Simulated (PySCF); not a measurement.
PySCF input for In(F)2(Cl)(SH2) (ClF₂H₂InS), SMILES S.[Cl][In]([F])[F] (of its parts, which are bonded in the computed structure), neutral, multiplicity 1, TDA-PBE/def2-SVPD. Geometry: PBE0-D3(BJ)/def2-SVP. The structure was generated by enumeration; whether it is a known compound was not checked. The def2 effective core potentials stand for the cores of In; spin–orbit coupling is left out.

```python
import numpy as np
from pyscf import gto, scf, dft, tdscf

mol = gto.M(
    atom='''
    In    0.29652697   -0.19990552   -0.00000000
    F     1.14200590    0.50004592    1.62832514
    F     1.14200587    0.50004590   -1.62832516
    Cl   -0.90514594   -2.18433172    0.00000001
    S    -1.19083144    2.06960020    0.00000000
    H    -0.32257187    2.40729019   -0.98671907
    H    -0.32257185    2.40729020    0.98671906
    ''',
    basis='def2-SVPD',
    ecp={'In': 'def2-svp'},
    charge=0,
    spin=0,
    symmetry=True,
    max_memory=1600,
    verbose=4,
)
mf = dft.RKS(mol, xc='pbe').density_fit(auxbasis='def2-universal-jkfit')
mf.grids.level = 3
mf.conv_tol = 1e-9
mf.max_cycle = 100
mf.kernel()
mf.grids = dft.Grids(mol).set(level=1).build(with_non0tab=True)  # coarser grid for the response kernel
td = tdscf.TDA(mf)
td.singlet = True
td.nstates = 10
td.conv_tol = 1e-4
td.positive_eig_threshold = 1e-6
td.kernel(x0=td.get_init_guess(mf, 15))
td.analyze()
tt = tdscf.TDA(mf)
tt.singlet = False
tt.nstates = 4
tt.conv_tol = 1e-4
tt.positive_eig_threshold = 1e-6
tt.kernel(x0=tt.get_init_guess(mf, 9))
tt.analyze(verbose=3)
```

Program output:

```
PySCF version 2.14.0

[INPUT] verbose = 4
[INPUT] num. atoms = 7
[INPUT] num. electrons = 74
[INPUT] charge = 0
[INPUT] spin (= nelec alpha-beta = 2S) = 0
[INPUT] symmetry True subgroup None
[INPUT] Mole.unit = angstrom
[INPUT] Symbol           X                Y                Z      unit          X                Y                Z       unit  Magmom
[INPUT]  1 In     0.296526970000  -0.199905520000   0.000000000000 AA    0.560354761847  -0.377766683589   0.000000000000 Bohr   0.0
[INPUT]  2 F      1.142005900000   0.500045920000   1.628325140000 AA    2.158078383637   0.944949838506   3.077088556344 Bohr   0.0
[INPUT]  3 F      1.142005870000   0.500045900000  -1.628325160000 AA    2.158078326946   0.944949800712  -3.077088594139 Bohr   0.0
[INPUT]  4 Cl    -0.905145940000  -2.184331720000   0.000000010000 AA   -1.710477929362  -4.127788716000   0.000000018897 Bohr   0.0
[INPUT]  5 S     -1.190831440000   2.069600200000   0.000000000000 AA   -2.250345282121   3.910977565345   0.000000000000 Bohr   0.0
[INPUT]  6 H     -0.322571870000   2.407290190000  -0.986719070000 AA   -0.609572489789   4.549119161452  -1.864628804186 Bohr   0.0
[INPUT]  7 H     -0.322571850000   2.407290200000   0.986719060000 AA   -0.609572451994   4.549119180349   1.864628785288 Bohr   0.0

nuclear repulsion = 416.691197088286
point group symmetry = Cs
symmetry origin: [-5.18748340e-09  4.63168164e-09 -3.70534499e-10]
symmetry axis x: [ 1.00000000e+00 -2.82348435e-10  6.90771304e-09]
symmetry axis y: [-2.82348445e-10 -1.00000000e+00  1.54594045e-09]
symmetry axis z: [ 6.90771304e-09 -1.54594049e-09 -1.00000000e+00]
num. orbitals of irrep A' = 91
num. orbitals of irrep A" = 57
number of shells = 60
number of NR pGTOs = 243
number of NR cGTOs = 148
basis = def2-SVPD
ecp = {'In': 'def2-svp'}


[settings echo left out]
init E= -1227.32012986295
HOMO (A') = -0.623927916337033  LUMO (A') = -0.57893323888737  gap/eV = 1.22437
cycle= 1 E= -1246.59063495329  delta_E= -19.3  |g|= 2.69  |ddm|= 14.9
HOMO (A') = 0.0478999254132982  LUMO (A") = 0.0549524475690717  gap/eV = 0.19191
cycle= 2 E= -1165.94531703737  delta_E= 80.6  |g|= 12.5  |ddm|= 76.1
HOMO (A') = -0.335823634219675  LUMO (A') = -0.144505718310366  gap/eV = 5.20603
cycle= 3 E= -1248.31578019913  delta_E= -82.4  |g|=    1  |ddm|= 76.8
HOMO (A") = -0.221450263553124  LUMO (A') = -0.101039885470692  gap/eV = 3.27653
cycle= 4 E= -1248.14337580196  delta_E= 0.172  |g|= 1.49  |ddm|= 2.61
HOMO (A") = -0.265683426769186  LUMO (A') = -0.109083263447833  gap/eV = 4.26131
cycle= 5 E= -1248.5742688885  delta_E= -0.431  |g|= 0.236  |ddm|= 1.43
HOMO (A') = -0.2972715722901  LUMO (A') = -0.124354953380963  gap/eV = 4.70530
cycle= 6 E= -1248.58361071077  delta_E= -0.00934  |g|= 0.118  |ddm|= 0.445
HOMO (A") = -0.287453224919997  LUMO (A') = -0.125664203633533  gap/eV = 4.40250
cycle= 7 E= -1248.58704924302  delta_E= -0.00344  |g|= 0.0347  |ddm|= 0.188
HOMO (A") = -0.292239454194707  LUMO (A') = -0.126321107450561  gap/eV = 4.51487
cycle= 8 E= -1248.58741329411  delta_E= -0.000364  |g|= 0.00804  |ddm|= 0.0642
HOMO (A") = -0.291822567541203  LUMO (A') = -0.125791387771606  gap/eV = 4.51794
cycle= 9 E= -1248.58743690709  delta_E= -2.36e-05  |g|= 0.00167  |ddm|= 0.0145
HOMO (A") = -0.291683736175397  LUMO (A') = -0.125664401894833  gap/eV = 4.51762
cycle= 10 E= -1248.58743783897  delta_E= -9.32e-07  |g|= 0.000223  |ddm|= 0.00258
HOMO (A") = -0.291688220042975  LUMO (A') = -0.125670728047359  gap/eV = 4.51757
cycle= 11 E= -1248.58743785467  delta_E= -1.57e-08  |g|= 7.24e-05  |ddm|= 0.000382
HOMO (A") = -0.291687980935901  LUMO (A') = -0.125670556760526  gap/eV = 4.51756
cycle= 12 E= -1248.58743785618  delta_E= -1.51e-09  |g|= 1.62e-05  |ddm|= 9.25e-05
HOMO (A") = -0.291688916980359  LUMO (A') = -0.125670644750753  gap/eV = 4.51759
cycle= 13 E= -1248.58743785625  delta_E= -6.55e-11  |g|= 6.14e-06  |ddm|= 2.32e-05
HOMO (A") = -0.291688273742043  LUMO (A') = -0.125670782689374  gap/eV = 4.51757
Extra cycle  E= -1248.58743785623  delta_E= 2e-11  |g|= 1.15e-05  |ddm|= 1.84e-05
converged SCF energy = -1248.58743785623
tot grids = 36264
Overwritten attributes  positive_eig_threshold  of <class 'pyscf.tdscf.rks.TDA'>


******** <class 'pyscf.tdscf.rks.TDA'> for <class 'pyscf.df.df_jk.DFSymAdaptedRKS'> ********
nstates = 10 singlet
deg_eia_thresh = 1.000e-03
wfnsym = None
conv_tol = 0.0001
eigh lindep = 1e-12
eigh level_shift = 0
eigh max_cycle = 100


Excitation energies (eV)
[4.71927187 4.77130003 5.21041434 5.31282884 5.35834764 5.41965441
 6.0993162  6.15919152 6.28155365 6.48617749]

** Singlet excitation energies and oscillator strengths **
Excited State   1:   A"      4.71927 eV    262.72 nm  f=0.0138
      37 -> 38        0.70109
Excited State   2:   A'      4.77130 eV    259.85 nm  f=0.0218
      35 -> 38       -0.18467
      36 -> 38       -0.67987
Excited State   3:   A'      5.21041 eV    237.95 nm  f=0.1225
      35 -> 38        0.66236
      36 -> 38       -0.17263
Excited State   4:   A"      5.31283 eV    233.37 nm  f=0.0129
      32 -> 38       -0.13721
      33 -> 38        0.68376
Excited State   5:   A"      5.35835 eV    231.39 nm  f=0.0005
      32 -> 38       -0.69287
      33 -> 38       -0.13138
Excited State   6:   A'      5.41965 eV    228.77 nm  f=0.0414
      30 -> 38        0.16727
      31 -> 38       -0.10190
      34 -> 38        0.67256
Excited State   7:   A'      6.09932 eV    203.28 nm  f=0.0004
      37 -> 39        0.70412
Excited State   8:   A"      6.15919 eV    201.30 nm  f=0.0002
      36 -> 39        0.70378
Excited State   9:   A'      6.28155 eV    197.38 nm  f=0.0120
      30 -> 38       -0.19367
      31 -> 38       -0.63768
      35 -> 41       -0.12459
Excited State  10:   A"      6.48618 eV    191.15 nm  f=0.0023
      37 -> 40       -0.70355

** Transition electric dipole moments (AU) **
state          X           Y           Z        Dip. S.      Osc.
  1         0.0000      0.0000      0.3458      0.1196      0.0138
  2        -0.3047      0.3062     -0.0000      0.1866      0.0218
  3        -0.4194      0.8853     -0.0000      0.9596      0.1225
  4        -0.0000     -0.0000     -0.3149      0.0992      0.0129
  5         0.0000      0.0000      0.0615      0.0038      0.0005
  6        -0.4228     -0.3642      0.0000      0.3115      0.0414
  7        -0.0438      0.0317      0.0000      0.0029      0.0004
  8         0.0000      0.0000     -0.0316      0.0010      0.0002
  9         0.1070     -0.2578      0.0000      0.0779      0.0120
 10        -0.0000     -0.0000     -0.1198      0.0143      0.0023

WARN: ECP detected. Skipping calculation of transition velocity and magnetic dipole moments, which have not yet been implemented.



******** <class 'pyscf.tdscf.rks.TDA'> for <class 'pyscf.df.df_jk.DFSymAdaptedRKS'> ********
nstates = 4 triplet
deg_eia_thresh = 1.000e-03
wfnsym = None
conv_tol = 0.0001
eigh lindep = 1e-12
eigh level_shift = 0
eigh max_cycle = 100


Excitation energies (eV)
[4.34268483 4.39320023 4.68787554 4.93765981]

** Triplet excitation energies and oscillator strengths **
Excited State   1:   A"      4.34268 eV    285.50 nm  f=0.0000
Excited State   2:   A'      4.39320 eV    282.22 nm  f=0.0000
Excited State   3:   A'      4.68788 eV    264.48 nm  f=0.0000
Excited State   4:   A'      4.93766 eV    251.10 nm  f=0.0000
```

The run converged.

Cost: about 70 core-seconds (a rough figure).
